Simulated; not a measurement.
CH₄AlNO (`[NH2][AlH][CH]=O`). Charge 0, multiplicity 1.

```xyz
8

N    -1.044   -0.731    0.864
Al    0.407   -0.666   -0.126
C     0.772    1.212   -0.788
O    -0.010    2.076   -0.453
H    -1.439   -1.543    1.309
H    -1.599    0.089    1.054
H     1.279   -1.953   -0.426
H     1.634    1.516   -1.436
```

(1) List the harmonic frequencies (cm⁻¹, unscaled) at PBE0-D4/def2-TZVP. (Estimate.)

(2) Is this a minimum?

(3) Give the ideal-gas thermochemistry at 298.15 K and 1 bar (rigid rotor, harmonic oscillator; point group Cs, symmetry number 1).

## Answers

(1) The calculation gave: 91, 111, 313, 366, 444, 522, 523, 617, 730, 793, 852, 1390, 1558, 1734, 1932, 2778, 3605, 3702.

(2) Yes, all 18 modes are real.

(3) Zero-point energy 132.0 kJ/mol; H(298) − E = 150.6 kJ/mol; entropy 320.3 J/(mol·K), of which translation 162.4, rotation 105.8, vibration 52.2; G(298) − E = 55.1 kJ/mol. Modes under 100 cm⁻¹ are hindered rotations or soft bends, so the harmonic entropy is rough.

Wall times of runs on this molecule (8 atoms): PBE0-D4/def2-TZVP relaxation, 26 s; PBE0-D4/def2-TZVP vibrational analysis, 96 s. They ran on 2 threads of Arm Neoverse V1. The hosts were shared, so the times are rough. The program was a development build.
